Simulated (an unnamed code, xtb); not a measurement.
**C4H4F4: which of two isomers lies lower**

Structure a: `C=C[C@H](F)C(F)(F)F`, a singlet. Structure b: `C/C(=C/F)C(F)(F)F`, a singlet. Both are isolated molecules in the gas phase, relaxed with B3LYP-D3(BJ)/def2-SVP; each stands in its lowest conformer found.

a (Å):

```xyz
12

C    -0.0818   -0.3627    2.6440
C    -0.9078   -0.0518    1.6462
C    -2.2626    0.5574    1.8586
C    -3.3855   -0.3075    1.2751
F    -2.5342    0.7424    3.1923
F    -3.4239   -1.5191    1.8344
F    -4.5780    0.2714    1.4525
F    -3.1908   -0.4601   -0.0475
H    -0.3647   -0.1874    3.6845
H     0.9002   -0.7989    2.4472
H    -0.6348   -0.2241    0.6006
H    -2.3326    1.5353    1.3467
```

b (Å):

```xyz
12

C    -2.3388    2.5190    2.2921
C    -1.9448    1.0806    2.0955
C    -2.8446    0.1581    1.7402
C    -0.4894    0.7781    2.3325
F    -2.5866   -1.1311    1.5473
F     0.2844    1.5348    1.5252
F    -0.1446    1.0936    3.5992
F    -0.1525   -0.4972    2.1306
H    -2.1118    2.8452    3.3195
H    -1.7747    3.1722    1.6076
H    -3.4124    2.6662    2.1092
H    -3.8990    0.4023    1.5755
```

Quicker runs give these differences E(b) − E(a): GFN2-xTB −8.52 kcal/mol; HF/STO-3G −9.79 kcal/mol (at GFN2-xTB geometries); r2SCAN-D4/def2-SVP −4.23 kcal/mol (at GFN2-xTB geometries).

Question: Estimate E(b) − E(a) at the level CCSD(T)/def2-SVP + ΔMP2/def2-TZVPP.

Answer: Too close to call at this level: CCSD(T)/def2-SVP + ΔMP2/def2-TZVPP gives E(b) − E(a) = −0.41 kcal/mol.

Level by level:

| level | geometry | E(b) − E(a) (kcal/mol) | departure from the last row (kcal/mol) | job, with rough time for the two |
| --- | --- | --- | --- | --- |
| GFN2-xTB | GFN2-xTB | −8.52 | −8.11 | optimisation |
| HF/STO-3G | GFN2-xTB | −9.79 | −9.39 | single point, 0.32 s |
| r2SCAN-D4/def2-SVP | GFN2-xTB | −4.23 | −3.82 | single point, 3.5 s |
| B3LYP-D3(BJ)/def2-SVP | B3LYP-D3(BJ)/def2-SVP | −3.09 | −2.68 | optimisation, 35 s |
| HF/def2-SVP | B3LYP-D3(BJ)/def2-SVP | +0.75 | +1.15 | part of the CCSD(T) run |
| MP2/def2-SVP | B3LYP-D3(BJ)/def2-SVP | −2.59 | −2.18 | part of the CCSD(T) run |
| CCSD(T)/def2-SVP | B3LYP-D3(BJ)/def2-SVP | −1.60 | −1.19 | single point |
| CCSD(T)/def2-SVP + ΔMP2/def2-TZVPP | B3LYP-D3(BJ)/def2-SVP | −0.41 |  | single point, 80 s |

As drawn, both hold the same kinds of bond in the same numbers. Structure a has 0 methyl groups, b 1.

The largest departure from CCSD(T)/def2-SVP + ΔMP2/def2-TZVPP is that of HF/STO-3G, 9.39 kcal/mol. The last row adds to CCSD(T) the change of the MP2 difference between the two basis sets, here +1.19 kcal/mol.

With thermal terms from frequencies at re-optimised GFN2-xTB minima (ideal gas, soft modes damped towards free rotors, one conformer each, 298.15 K, 1 atm): the zero-point term adds +0.26 kcal/mol; ΔH is −0.04 and ΔG −0.08 kcal/mol.

The correlated steps freeze 8 core orbitals. Mirror images aren't counted in ΔG. Codes used: unnamed code, xtb 6.7.1; the last row on 4 threads of Arm Neoverse V1 on a shared host.

Wall-clock times with 12 atoms in the input: unnamed code (10 runs), 0.16 to 33 s each. They ran on 4 threads of Arm Neoverse V1. The times give a sense of scale. The machines were shared, and the unnamed code was a development build.
